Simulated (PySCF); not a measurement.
A species of formula C2H6O2Si has this rotational fingerprint, computed with PBE0-D3(BJ)/def2-SVP geometry optimisation, gas phase in PySCF:

| Item | Value |
| --- | --- |
| Rotational constants | A = 7642, B = 2304, C = 2068 MHz |
| Dipole components | \|μa\| = 0.53 D, \|μb\| = 1.38 D, \|μc\| = 0.54 D |
| Inertial defect | -41.14 u·Å² |
| κ | -0.92 |

Question: Which structure is it? (One computed conformer of each.)
A. `[CH2:1]=[CH:2][SiH:3]([OH:4])[OH:5]` with C1–C2–Si3–O4 0°, C2–Si3–O4–H -92°, C2–Si3–O5–H -178°
B. `[CH3:1][O:2][SiH2:3][CH:4]=[O:5]` with C1–O2–Si3–C4 178°, O2–Si3–C4–O5 -178°
C. `[O:1]=[C:2]([OH:3])[CH2:4][SiH3:5]` with O1–C2–O3–H 0°, O1–C2–C4–Si5 -91°
D. `[O:1]=[CH:2][CH2:3][O:4][SiH3:5]` with O1–C2–C3–O4 180°, C2–C3–O4–Si5 -178°
E. `[CH2:1]=[CH:2][O:3][SiH2:4][OH:5]` with C1–C2–O3–Si4 27°, C2–O3–Si4–O5 -68°, O3–Si4–O5–H 179°
F. `[CH3:1][SiH2:2][O:3][CH:4]=[O:5]` with C1–Si2–O3–C4 180°, Si2–O3–C4–O5 0°

Answer: C. It is O=C(O)C[SiH3], a near-prolate asymmetric top, point group C1. The candidates at the same level (rigid rotor, commonest isotopes):

```json
{"SMILES": "C=C[SiH](O)O", "A (MHz)": "5977", "B (MHz)": "3095", "C (MHz)": "2340", "μa (D)": "0.19", "μb (D)": "1.21", "μc (D)": "1.31", "Δ (u·Å²)": "-31.82", "point group": "C1", "rotor": "asymmetric top"}
{"SMILES": "O=CCO[SiH3]", "A (MHz)": "25919", "B (MHz)": "1482", "C (MHz)": "1439", "μa (D)": "2.34", "μb (D)": "0.37", "μc (D)": "0.01", "Δ (u·Å²)": "-9.16", "point group": "–", "rotor": "–"}
{"SMILES": "CO[SiH2]C=O", "A (MHz)": "17219", "B (MHz)": "1754", "C (MHz)": "1640", "μa (D)": "2.96", "μb (D)": "0.02", "μc (D)": "0.02", "Δ (u·Å²)": "-9.26", "point group": "near Cs", "rotor": "near-prolate asymmetric top"}
{"SMILES": "C[SiH2]OC=O", "A (MHz)": "12723", "B (MHz)": "2206", "C (MHz)": "1947", "μa (D)": "2.11", "μb (D)": "1.23", "μc (D)": "0.00", "Δ (u·Å²)": "-9.28", "point group": "–", "rotor": "near-prolate asymmetric top"}
{"SMILES": "O=C(O)C[SiH3]", "A (MHz)": "7642", "B (MHz)": "2304", "C (MHz)": "2068", "μa (D)": "0.53", "μb (D)": "1.38", "μc (D)": "0.54", "Δ (u·Å²)": "-41.14", "point group": "C1", "rotor": "near-prolate asymmetric top"}
{"SMILES": "C=CO[SiH2]O", "A (MHz)": "7406", "B (MHz)": "2888", "C (MHz)": "2274", "μa (D)": "1.45", "μb (D)": "0.55", "μc (D)": "1.12", "Δ (u·Å²)": "-21.00", "point group": "C1", "rotor": "asymmetric top"}
```

`C=C[SiH](O)O` has B 34 % too high; `CO[SiH2]C=O` has A 125 % too high; `C=CO[SiH2]O` has B 25 % too high; `O=CCO[SiH3]` has A 239 % too high; `C[SiH2]OC=O` has A 66 % too high. No structure here is proved a minimum.

Time and hardware: 6 timed runs behind this (PBE0-D3(BJ)/def2-SVP geometry optimisation; inputs of 11 atoms) took 22 to 56 s of wall time each (median 28 s), on one thread of various Arm Neoverse and Intel Xeon processors (where recorded). Some hosts were shared with other jobs.
